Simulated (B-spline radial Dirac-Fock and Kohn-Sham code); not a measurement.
**No⁵⁺: scattering cross sections and density moments**

System: No⁵⁺, [Rn] 5f11.

Input of the calculation (task.json; shells as n, l, electrons):

```json
{"items": [{
  "Z": 102,
  "q": 5,
  "cfg": [[1, 0, 2], [2, 0, 2], [2, 1, 6], [3, 0, 2], [3, 1, 6], [3, 2, 10], [4, 0, 2], [4, 1, 6], [4, 2, 10], [4, 3, 14], [5, 0, 2], [5, 1, 6], [5, 2, 10], [5, 3, 11], [6, 0, 2], [6, 1, 6]],
  "A": 259,
  "rrms": 5.8989,
  "do": ["scatter"],
  "s": [0.0, 0.05, 0.1, 0.15, 0.2, 0.25, 0.3, 0.35, 0.4, 0.45, 0.5, 0.6, 0.7, 0.8, 0.9, 1.0, 1.1, 1.2, 1.4, 1.6, 1.8, 2.0, 2.5, 3.0, 3.5, 4.0, 5.0, 6.0],
  "pz": [0, 0.1, 0.2, 0.3, 0.4, 0.5, 0.6, 0.8, 1.0, 1.2, 1.4, 1.6, 1.8, 2.0, 2.5, 3.0, 4.0, 5.0, 7.0, 10.0, 15.0, 20.0, 30.0, 40.0, 60.0, 100.0],
  "hv_scatter": [8047.8, 17479.3, 30000, 50000, 100000, 200000, 500000, 1000000]
}]}
```

Command: `python xray_run.py task.json out`

Method: Dirac-Fock orbitals of the configuration average with a finite nucleus. Computed with an atomic code on a B-spline grid.

| Item | Value |
| --- | --- |
| Sum of ⟨r⟩ | 45.25 bohr |
| Sum of ⟨r²⟩ | 40.63 bohr² |
| Sum of ⟨1/r⟩ | 955.04 per bohr |
| Langevin diamagnetic susceptibility | -32.2 × 10⁻⁶ cm³/mol |
| Lamb shielding (α²/3)Σ⟨1/r⟩ | 16950 ppm |

Coherent scattering is the Thomson cross section weighted by f₀², without anomalous dispersion; incoherent scattering is Klein-Nishina weighted by S. The Lamb formula is the non-relativistic shielding expression. Electron correlation is left out.

```tsv
hν (keV)	coherent (b)	incoherent (b)	incoherent per electron (b)
8.0478	3228	12.62	0.130
17.4793	1585	23.10	0.238
30	812.5	30.45	0.314
50	395.6	35.90	0.370
100	131.6	38.62	0.398
200	40.19	35.64	0.367
500	7.606	27.08	0.279
1000	2.042	20.19	0.208
```

Incoherent scattering overtakes coherent scattering between 200 and 500 keV.
